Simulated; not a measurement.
The numbers below are computed, except where a source is named.
Ts I, 117 electrons, occupied as [Rn] 5f14 6d10 7s2 7p5 (a chosen configuration; the ground configuration is not known).

Code: a radial shooting solver on a logarithmic mesh with Libxc functionals. Model: Dirac Kohn-Sham, PBE, spin-unpolarised, spherical densities, point nucleus; open shells are shared between the two j in proportion to 2j + 1.

Energy parts (eV):
| part | energy |
|---|---|
| total | -1465061.13 |
| kinetic | 2315275.16 |
| electron-nucleus | -4269215.40 |
| Hartree | 510043.22 |
| exchange-correlation | -21164.12 |

Orbitals (lengths in bohr, moments of r in powers of bohr):
[
 {"orbital": "1s1/2", "occ.": "2", "eigenvalue (eV)": "-219134.7", "<r^2>": "0.0001162", "<1/r>": "222.5"},
 {"orbital": "2s1/2", "occ.": "2", "eigenvalue (eV)": "-45617.70", "<r^2>": "0.001642", "<1/r>": "60.61"},
 {"orbital": "2p1/2", "occ.": "2", "eigenvalue (eV)": "-44170.26", "<r^2>": "0.001042", "<1/r>": "59.92"},
 {"orbital": "2p3/2", "occ.": "4", "eigenvalue (eV)": "-29987.16", "<r^2>": "0.002199", "<1/r>": "30.31"},
 {"orbital": "3s1/2", "occ.": "2", "eigenvalue (eV)": "-12344.29", "<r^2>": "0.01106", "<1/r>": "20.58"},
 {"orbital": "3p1/2", "occ.": "2", "eigenvalue (eV)": "-11722.01", "<r^2>": "0.009656", "<1/r>": "20.30"},
 {"orbital": "3p3/2", "occ.": "4", "eigenvalue (eV)": "-8259.202", "<r^2>": "0.01570", "<1/r>": "12.43"},
 {"orbital": "3d3/2", "occ.": "4", "eigenvalue (eV)": "-7438.596", "<r^2>": "0.01142", "<1/r>": "12.32"},
 {"orbital": "3d5/2", "occ.": "6", "eigenvalue (eV)": "-6891.524", "<r^2>": "0.01291", "<1/r>": "11.32"},
 {"orbital": "4s1/2", "occ.": "2", "eigenvalue (eV)": "-3615.008", "<r^2>": "0.04990", "<1/r>": "8.579"},
 {"orbital": "4p1/2", "occ.": "2", "eigenvalue (eV)": "-3323.790", "<r^2>": "0.04844", "<1/r>": "8.397"},
 {"orbital": "4p3/2", "occ.": "4", "eigenvalue (eV)": "-2322.008", "<r^2>": "0.07240", "<1/r>": "5.744"},
 {"orbital": "4d3/2", "occ.": "4", "eigenvalue (eV)": "-1918.579", "<r^2>": "0.06815", "<1/r>": "5.576"},
 {"orbital": "4d5/2", "occ.": "6", "eigenvalue (eV)": "-1767.741", "<r^2>": "0.07469", "<1/r>": "5.216"},
 {"orbital": "4f5/2", "occ.": "6", "eigenvalue (eV)": "-1240.311", "<r^2>": "0.06295", "<1/r>": "5.009"},
 {"orbital": "4f7/2", "occ.": "8", "eigenvalue (eV)": "-1195.293", "<r^2>": "0.06578", "<1/r>": "4.875"},
 {"orbital": "5s1/2", "occ.": "2", "eigenvalue (eV)": "-989.4845", "<r^2>": "0.1902", "<1/r>": "3.933"},
 {"orbital": "5p1/2", "occ.": "2", "eigenvalue (eV)": "-859.9906", "<r^2>": "0.1970", "<1/r>": "3.792"},
 {"orbital": "5p3/2", "occ.": "4", "eigenvalue (eV)": "-563.7796", "<r^2>": "0.2889", "<1/r>": "2.772"},
 {"orbital": "5d3/2", "occ.": "4", "eigenvalue (eV)": "-389.9409", "<r^2>": "0.3193", "<1/r>": "2.576"},
 {"orbital": "5d5/2", "occ.": "6", "eigenvalue (eV)": "-350.1054", "<r^2>": "0.3496", "<1/r>": "2.426"},
 {"orbital": "6s1/2", "occ.": "2", "eigenvalue (eV)": "-206.8157", "<r^2>": "0.7456", "<1/r>": "1.783"},
 {"orbital": "6p1/2", "occ.": "2", "eigenvalue (eV)": "-157.9580", "<r^2>": "0.8368", "<1/r>": "1.659"},
 {"orbital": "5f5/2", "occ.": "6", "eigenvalue (eV)": "-141.9961", "<r^2>": "0.4443", "<1/r>": "2.091"},
 {"orbital": "5f7/2", "occ.": "8", "eigenvalue (eV)": "-132.8707", "<r^2>": "0.4651", "<1/r>": "2.036"},
 {"orbital": "6p3/2", "occ.": "4", "eigenvalue (eV)": "-88.7029", "<r^2>": "1.307", "<1/r>": "1.228"},
 {"orbital": "6d3/2", "occ.": "4", "eigenvalue (eV)": "-33.8873", "<r^2>": "1.947", "<1/r>": "0.9978"},
 {"orbital": "6d5/2", "occ.": "6", "eigenvalue (eV)": "-27.6677", "<r^2>": "2.219", "<1/r>": "0.9288"},
 {"orbital": "7s1/2", "occ.": "2", "eigenvalue (eV)": "-24.5794", "<r^2>": "3.897", "<1/r>": "0.7094"},
 {"orbital": "7p1/2", "occ.": "1.66667", "eigenvalue (eV)": "-12.5771", "<r^2>": "5.494", "<1/r>": "0.5931"},
 {"orbital": "7p3/2", "occ.": "3.33333", "eigenvalue (eV)": "-4.7535", "<r^2>": "11.47", "<1/r>": "0.3995"}
]

The highest occupied level is 7p3/2 at -4.753 eV. Summed over all electrons, <r^2> = 98.71 bohr^2, which gives a Langevin (diamagnetic) susceptibility term of -78.2 x 10^-6 cm^3/mol. The density falls to 0.001 e/bohr^3 at r = 4.92 bohr.

Run time: the calculation behind this took 0.31 s of wall time on one thread (processor not recorded).
